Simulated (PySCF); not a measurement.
Sn(NCO)H3, CH3NOSn.
Cartesian coordinates in Å at the PBE0-D3(BJ)/def2-SVP level; atoms count from 1:
```
atom  x, y, z in Å
Sn1   -0.0041   -0.0020   -1.1760
N2    -0.0085    0.0199    0.8434
C3     0.0056    0.0060    2.0389
O4     0.0175   -0.0047    3.2120
H5     1.6380   -0.0026   -1.6386
H6    -0.8273    1.4135   -1.6538
H7    -0.8212   -1.4302   -1.6261
```

Level of theory: PySCF 2.14.0, density-fitted response routines, TDDFT wB97X-D/def2-SVPD, vertical, gas phase, core orbitals frozen in the response, def2 core potentials past Kr. Spin–orbit coupling is left out.

Transition dipole moments from the ground state, in atomic units and in the frame of the coordinates above (overall signs are arbitrary), for the states with f of 0.002 or more among the lowest 10:

```
state  E (eV)      μx      μy      μz
   S4   7.410   0.125  -0.223  -0.015
   S5   7.441  -0.299  -0.167   0.003
   S6   7.487   0.253   0.139  -0.003
   S7   7.517   0.184  -0.335  -0.015
   S8   8.190   0.114  -0.226  -0.006
   S9   8.191   0.220   0.111  -0.001
  S10   8.371   0.006  -0.001   1.224
```

(1) Work out the oscillator strengths.

(2) What angle do the transition dipoles of S4 and S5 make?

(3) What peak molar absorption coefficient would the strongest computed level give as a lone Gaussian band 0.3 eV wide at half height?

Results:

(1) f = (2/3) ΔE |μ|² with ΔE in hartree (27.2114 eV).

| state | \|μ\|² (au) | \|μ\| (D) | f |
| --- | --- | --- | --- |
| S4 | 0.066 | 0.65 | 0.012 |
| S5 | 0.117 | 0.87 | 0.021 |
| S6 | 0.083 | 0.73 | 0.015 |
| S7 | 0.146 | 0.97 | 0.027 |
| S8 | 0.064 | 0.64 | 0.013 |
| S9 | 0.061 | 0.63 | 0.012 |
| S10 | 1.498 | 3.11 | 0.307 |

(2) |cos θ| = |μa·μb| / (|μa| |μb|) = 0.01, so θ ≈ 90° (taken between 0 and 90°, since the signs are arbitrary).

(3) ε(max) = 2.175×10⁸ f / FWHM, with the width in cm⁻¹. S10: 2.175×10⁸ × 0.3073 / 2420 ≈ 28000 L mol⁻¹ cm⁻¹.

S8/S9 coincide within about 0.01 eV; within a degenerate level the directions of the single components are arbitrary.

The vertical ionisation energy (ΔSCF) is 10.51 eV, 2.14 eV above S10.

The TDDFT wB97X-D/def2-SVPD run behind this (7 atoms in its input) took 18 s of wall time on one thread (processor not recorded).
